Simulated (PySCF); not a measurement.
Species: `C=C=C=CN1C=CC=C1`. The columns A, B, C and D hold Mulliken, IAO, Hirshfeld and ESP-fitted charges (e) of one PBE0/pcSseg-1 density (PySCF), in a shuffled order. Coordinates in Å (GFN2-xTB); the density's dipole moment is (0.27, -0.52, 0.21) D.

```csv
atom,x,y,z,A,B,C,D
C1,3.788,0.455,0.957,-0.102,-0.356,-0.195,-0.579
C2,2.610,-0.067,0.723,-0.019,+0.015,-0.172,+0.151
C3,1.487,-0.584,0.506,-0.064,-0.102,+0.019,-0.125
C4,0.305,-1.124,0.275,+0.018,-0.053,+0.113,-0.293
N5,-0.780,-0.438,-0.228,+0.008,-0.035,-0.589,+0.450
C6,-2.010,-0.983,-0.471,-0.033,-0.119,+0.160,-0.379
C7,-2.827,-0.008,-0.963,-0.091,-0.210,-0.164,-0.164
C8,-2.065,1.183,-1.024,-0.086,-0.203,-0.161,-0.255
C9,-0.815,0.887,-0.567,-0.032,-0.116,+0.187,-0.292
H10,4.597,-0.137,1.352,+0.060,+0.176,+0.150,+0.241
H11,3.989,1.495,0.761,+0.059,+0.175,+0.150,+0.239
H12,0.126,-2.173,0.477,+0.068,+0.177,+0.133,+0.216
H13,-2.206,-2.019,-0.275,+0.056,+0.160,+0.096,+0.208
H14,-3.854,-0.121,-1.250,+0.052,+0.161,+0.084,+0.176
H15,-2.408,2.140,-1.365,+0.053,+0.161,+0.084,+0.196
H16,0.054,1.504,-0.455,+0.051,+0.169,+0.106,+0.210
```

Q: Which column most likely holds the ESP-fitted charges?

A: D. Σ q r misses the density's dipole by 0.01 D (D), 0.09 D (A), 0.20 D (B), 0.89 D (C). Charges fitted to the outside potential are the only set here that is tied to the molecule's multipoles.

Q: And the Hirshfeld charges?

A: A. The mean sizes are 0.053 e (A), 0.149 e (B), 0.160 e (C), 0.261 e (D), and Hirshfeld charges are commonly the smallest of these schemes.

As computed, A = Hirshfeld, B = IAO, C = Mulliken, D = ESP-fitted. Hydrogens on carbon: Hirshfeld +0.05 to +0.07, IAO +0.16 to +0.18, Mulliken +0.08 to +0.15, ESP-fitted +0.18 to +0.24 e.

The Hirshfeld scheme divides the density at each point in proportion to the densities of the neutral, spherically averaged free atoms. The Mulliken scheme gives each basis function's population to the atom it is centred on and halves the overlap population of two atoms between them.

The structure is a single GFN2-xTB conformer in the gas phase; no vibrational or solvent corrections.

The values belong to the conformer `[CH2:1]=[C:2]=[C:3]=[CH:4][n:5]1[cH:6][cH:7][cH:8][cH:9]1`: C3–C4–N5–C6 180°.

Timing: the PBE0/pcSseg-1 NMR shielding run behind this (16 atoms in its input) took 46 s of wall time on one thread (processor not recorded).
